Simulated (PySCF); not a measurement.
# Structure elucidation problem

An unknown has the formula C₇H₁₃PSi. Its calculated NMR data are:

1H NMR (400 MHz, computed): δ 4.96 (m, 1H), 4.41 (m, 3H), 2.33 (s, 3H), 2.31 (m, 3H), 2.14 (s, 3H).

13C{1H} NMR (computed): δ 169.6 (C), 155.6 (C), 152.8 (C), 126.7 (C), 22.2 (CH3), 16.7 (CH3), 16.0 (CH3).

Computed data (PySCF 2.14): geometry from GFN2-xTB, shielding tensors at PBE0/pcSseg-1 (GIAO). Isolated molecule, one conformer, relativity neglected, rapidly exchanging positions averaged.

References, each an isolated molecule treated in the same way: 1H (σref 31.72), 13C (σref 186.93) against TMS.

Propose a structure and justify it.

Results:


1. 7 carbon signals for 7 carbons: no two carbons are equivalent.
2. Carbon types of the structure: 4 × C, 3 × CH3, leaving 4 H on heteroatoms.
3. δC 169.6, 155.6, 152.8, 126.7: unsaturated ring carbon.
4. δC 22.2, 16.7, 16.0: methyl carbon on an unsaturated ring; a saturated carbon with 1 carbon neighbour and no heteroatom attached.
5. δH 4.96: hydrogen on a ring phosphorus.
6. δH 4.41: hydrogen on a silicon bonded to C.
7. δH 2.33, 2.31, 2.14: hydrogen on a methyl carbon on an unsaturated ring.

These data were computed for `C1(C)=C(C)PC([SiH3])=C1C`.

The data come from this structure; uniqueness wasn't tested.

Splittings by 31P in the carbon and heteronuclear signals aren't shown, as no couplings were computed. Shifts are as computed. Against solution values, carbons near 30 ppm lie about +3 ppm off and those near 130 ppm about +5 ppm. Of 1211 compounds with measured shifts, 218 miss one by over three times the rms of a fit or turn the order of signals round; such compounds aren't used in these exercises. No couplings were computed; multiplicities are counted from neighbouring protons, with m where these are inequivalent, close in shift, in a saturated or five-membered ring or joined by F or P, and br s for small geminal =CH2 splittings.

Cost: the PBE0/pcSseg-1 NMR shielding run behind this (22 atoms in its input) needed 50 s (wall time) on one thread (processor not recorded).
